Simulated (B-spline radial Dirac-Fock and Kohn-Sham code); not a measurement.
Model: ΔSCF Dirac-Fock with Breit, self-energy and vacuum polarisation, finite nucleus, configuration average. Program: a radial atomic solver. Free neutral atoms.

Question: Order these X-ray lines by photon energy, lowest first.
A. Cd Lγ3
B. Cs Lβ4
C. I Lα2
D. In Lγ3
E. Te Lβ4
F. Am Mζ2

Answer: F (2649.7 eV), C (3927.0 eV), A (3954.0 eV), E (4072.6 eV), D (4162.3 eV), B (4651.5 eV).

Values without a named source are computed, but for edge energies of neutral atoms, which are taken from tables.
